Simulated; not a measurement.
Ideal-gas functions of `[NH]=[V]([NH2])([OH])[F]` at 298.15 K and 1 bar, from a frequency run at PBE0-D4/def2-TZVP.

Molar mass 117.99 g/mol, point group C1 (symmetry number 1), electronic degeneracy 1, moments of inertia 136.479, 139.983, 155.256 u Å². Harmonic wavenumbers (cm⁻¹, unscaled): 210, 222, 238, 253, 267, 372, 385, 401, 456, 512, 656, 660, 712, 783, 814, 1103, 1532, 3565, 3623, 3698, 3913.

Use S(trans) = R[1.5 ln M + 2.5 ln T − 1.1517]; rotational temperatures θ = 24.2544 K / I; S(rot) = R[ln(√π/σ · √(T³/θAθBθC)) + 1.5]; for each mode x = 1.438777 ν̃/T, S = R[x/(eˣ − 1) − ln(1 − e⁻ˣ)] and H = RT x/(eˣ − 1); 1 cm⁻¹ = 0.0119627 kJ/mol; R = 8.31446 J/(mol·K).

Q: By hand: the entropy, in J/(mol·K).

A: Translation 168.4. Rotation: θ = 0.1777, 0.1733, 0.1562 K, giving 110.5. Vibration, mode by mode: 8.55, 8.13, 7.61, 7.15, 6.76, 4.48, 4.27, 4.01, 3.25, 2.63, 1.52, 1.49, 1.22, 0.93, 0.82, 0.26, 0.04, 0.00, 0.00, 0.00, 0.00, in all 63.1. Electronic 0.0. Sum 342.0 J/(mol·K).

Q: By hand: H − E and G − E in kJ/mol, counted from the electronic energy.

A: Zero-point energy ½ × 24375 × 0.0119627 = 145.8; thermal vibration 11.9; translation, rotation and pV give 4 RT = 9.9. H − E = 167.6 kJ/mol, and G − E = 167.6 − 298.15 × 342.0/1000 = 65.6 kJ/mol.

Vibration gives 18 % of the entropy. The sum counts one conformer and one mirror image; others add a mixing term.

Wall times of runs on this molecule (9 atoms): PBE0-D4/def2-TZVP relaxation, 27 s; PBE0-D4/def2-TZVP vibrational analysis, 2.4 min. They ran on 4 threads (processor not recorded). The program was a development build.
